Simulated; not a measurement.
Species: lutetium atom, Lu (charge 0, doublet).

Quantity: ionisation energy (to the singlet state of charge +1; each state is the SCF solution reached for its spin; for the doublet the Hartree-Fock reference is unstable and T1 is 0.025), in eV. Correlated levels leave the core frozen; radicals and triplets are spin-unrestricted; no spin-orbit term is included. The frozen core is the preceding noble-gas configuration, with the filled d and f shells of earlier blocks. Past Kr the def2 sets carry scalar-relativistic core potentials. 

| level | program | ionisation energy (eV) |
|---|---|---|
| SVWN5/def2-TZVP | unnamed code | 5.75 |
| PBE/def2-TZVP | unnamed code | 5.64 |
| r2SCAN/def2-TZVP | unnamed code | (withheld) |
| B3LYP/def2-TZVP | unnamed code | 5.55 |
| PBE0/def2-TZVP | unnamed code | (withheld) |
| BHLYP/def2-TZVP | unnamed code | 5.27 |
| CAM-B3LYP/def2-TZVP | unnamed code | 5.39 |
| wB97M-V/def2-TZVP | unnamed code | (withheld) |
| wB97X-V/def2-TZVP | unnamed code | 5.20 |
| B2PLYP/def2-TZVP | unnamed code | 5.17 |

**Question.** Fill in the missing entries.

**Answer.** 
- r2SCAN/def2-TZVP, ionisation energy (eV): 5.87
- PBE0/def2-TZVP, ionisation energy (eV): 5.53
- wB97M-V/def2-TZVP, ionisation energy (eV): 5.26

The program is a code for electronic structure.
